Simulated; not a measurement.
The numbers below are computed, except where a source is named.
Task: Am3+, configuration [Hg] 5f6 6p5 6d1 (not the ground configuration). Code: a radial shooting solver on a logarithmic mesh with Libxc functionals. Model: Dirac Kohn-Sham, PBEsol, spin-unpolarised, spherical densities, finite nucleus; open shells are shared between the two j in proportion to 2j + 1; Fermi nuclear charge, rms radius 5.9048 fm. Some entries of the table are withheld. Estimate them.

orbital,occ.,eigenvalue (Ry),<1/r> (bohr^-1),r(max) (bohr)
1s1/2,2,-9192.415,129.7,0.007667
2s1/2,2,-1739.917,33.05,0.04624
2p1/2,2,-1681.978,(1),0.03266
2p3/2,4,-1351.837,(2),0.04199
3s1/2,2,-445.3749,11.99,0.1307
3p1/2,2,-418.4679,11.91,0.1207
3p3/2,4,-341.7658,9.415,0.1391
3d3/2,4,-298.7695,9.320,0.1067
3d5/2,6,-283.4831,8.833,0.1115
4s1/2,2,-117.1767,(3),0.2904
4p1/2,2,-104.8345,5.040,0.2858
4p3/2,4,-84.50543,4.182,0.3213
4d3/2,4,-64.76893,4.006,(4)
4d5/2,6,-61.06824,3.835,(5)
4f5/2,6,-35.08188,3.581,0.2687
4f7/2,8,-34.09071,3.517,0.2730
5s1/2,2,-28.05427,2.309,(6)
5p1/2,2,-23.12159,2.199,0.6128
5p3/2,4,-18.10591,1.876,0.6852
5d3/2,4,-10.84017,1.657,0.7340
5d5/2,6,-10.09055,1.591,0.7574
6s1/2,2,-5.84821,0.9806,1.259
6p1/2,1.66667,-4.37021,0.8770,1.364
6p3/2,3.33333,-3.51093,0.7468,1.555
5f5/2,2.57143,-2.38817,1.089,0.9373
5f7/2,3.42857,-2.29200,1.063,0.9554
6d3/2,0.4,-1.81913,0.5435,2.001
6d5/2,0.6,-1.74355,0.5221,2.078
7s1/2,0,-1.73421,0.4137,2.856
7p1/2,0,-1.36669,0.3589,3.278
7p3/2,0,-1.21061,0.3205,3.697

Result: 
(1) 2p1/2 <1/r> (bohr^-1): 33.07
(2) 2p3/2 <1/r> (bohr^-1): 23.65
(3) 4s1/2 <1/r> (bohr^-1): 5.145
(4) 4d3/2 r(max) (bohr): 0.3085
(5) 4d5/2 r(max) (bohr): 0.3185
(6) 5s1/2 r(max) (bohr): 0.5979

Time and hardware: the run behind this took 0.21 s on one thread of Arm Neoverse V2. The host was shared, so the time is rough.
